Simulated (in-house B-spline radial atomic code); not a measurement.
A calculation on Rn VIII (Rn7+) (an excited or competing configuration): its settings, and results tabulated from the run. Method: Dirac-Hartree-Fock, average of configuration, Fermi nucleus of rms radius 5.6915 fm. Calculated with an all-electron radial atomic-structure program (B-spline basis).

Command:
```bash
python run_scf.py task.json out
```
Settings (nuclear radius in fm, mass in u):
```
Z                86
configuration    [Kr] 4d8 4f14 5s2 5p6 5d10 5f1 5g1 6s1
hamiltonian      dirac
method           hf
spin_polarised   False
nucleus          fermi
rms_radius       5.6915
atomic_mass      222.01758
speed_of_light   137.035999084
```

Output (hartree, bohr):
```
 radial grid: 68 intervals, B-splines of order 8, outer radius 24.9351 bohr

 iter        energy (Eh)    residual
    1      -23528.627489    1.25e+00
    2      -23542.308672    5.09e-01
    3      -23546.344695    1.23e-01
    4      -23546.541774    3.57e-02
    5      -23546.560423    1.12e-02
    6      -23546.562331    3.97e-03
    7      -23546.562517    1.87e-04
    8      -23546.562517    2.03e-05
    9      -23546.562517    9.55e-07
   10      -23546.562517    1.23e-07

 total energy                    -23546.56252
 kinetic                           27890.5246
 electron-nucleus                 -59615.2713
 electron-electron                  8178.1842

 first-order corrections (not in the total)
   Gaunt                            32.8070
   retardation                      -3.4718
   frequency dependence             -0.7171
   self-energy                      25.4798
   Uehling                          -5.7583
   Wichmann-Kroll                    0.2824
   recoil                            0.0342

 orbital      occ     eigenvalue          <r>       <r^2>       <1/r>     <1/r^3>       r_max    small
 1s1/2      2.000     -3647.0922    0.0150432 0.000315313      109.17           -    0.009128  1.09e-01
 2s1/2      2.000      -674.7133    0.0624897  0.00469267      27.245           -     0.05362  2.54e-02
 2p1/2      2.000      -648.2684    0.0510887  0.00328549     27.1531           -     0.03895  2.54e-02
 2p3/2      4.000      -547.0181    0.0604708  0.00445551     21.0753     27651.7     0.04709  2.21e-02
 3s1/2      2.000      -172.4375      0.16222   0.0302649     9.98731           -      0.1508  8.64e-03
 3p1/2      2.000      -160.5226     0.153139   0.0274377     9.88353           -      0.1403  8.58e-03
 3p3/2      4.000      -137.3243     0.170034   0.0336098     8.29328     6697.66      0.1565  7.60e-03
 3d3/2      4.000      -118.2005     0.147644   0.0255995     8.16853     1174.63      0.1213  7.45e-03
 3d5/2      6.000      -113.3818     0.152743    0.027271     7.82608     939.185      0.1257  7.19e-03
 4s1/2      2.000       -46.4150     0.354376    0.141749     4.26841           -       0.337  3.05e-03
 4p1/2      2.000       -41.0658     0.354246    0.142755     4.15904           -       0.334  2.95e-03
 4p3/2      4.000       -35.0829     0.387152    0.170209     3.63217     1722.63      0.3652  2.61e-03
 4d3/2      3.200       -26.6613      0.38905      0.1749     3.43565     280.753      0.3553  2.39e-03
 4d5/2      4.800       -25.5311     0.399488    0.184199     3.31786     219.693      0.3647  2.30e-03
 4f5/2      6.000       -14.2312     0.393277    0.181712     3.03482     51.7535      0.3155  1.97e-03
 4f7/2      8.000       -13.9566     0.398395    0.186315     2.99122      48.947      0.3197  1.93e-03
 5s1/2      2.000       -12.6601     0.756649    0.639254     1.84397           -      0.7116  9.01e-04
 5p1/2      2.000       -10.5990     0.792048    0.703343      1.7398           -      0.7368  8.23e-04
 5p3/2      4.000        -9.2536      0.86251     0.83321     1.55501     369.633      0.8021  7.17e-04
 5d3/2      4.000        -6.0987     0.971182     1.06941     1.36699     52.4048      0.8792  5.85e-04
 5d5/2      6.000        -5.8960      0.99815     1.12896     1.32268      40.438      0.9033  5.57e-04
 5f5/2      0.429        -2.8831      1.42317     2.33586    0.892486     4.58303       1.196  2.66e-04
 5f7/2      0.571        -2.8695      1.43697     2.37847      0.8819     4.31823       1.211  2.60e-04
 5g7/2      0.444        -1.3119      3.23187     11.5342    0.347348   0.0673084       2.947  4.06e-05
 5g9/2      0.556        -1.3125      3.22846      11.512    0.347801    0.067623       2.944  4.07e-05
 6s1/2      1.000        -4.1581      1.58516     2.78713    0.837629           -       1.505  2.57e-04
```

Cost of the run: 1.8 s on 1 thread of Arm Neoverse V2 (shared host).

For the Dirac Hamiltonian the kinetic term is c α·p + (β - 1)c².
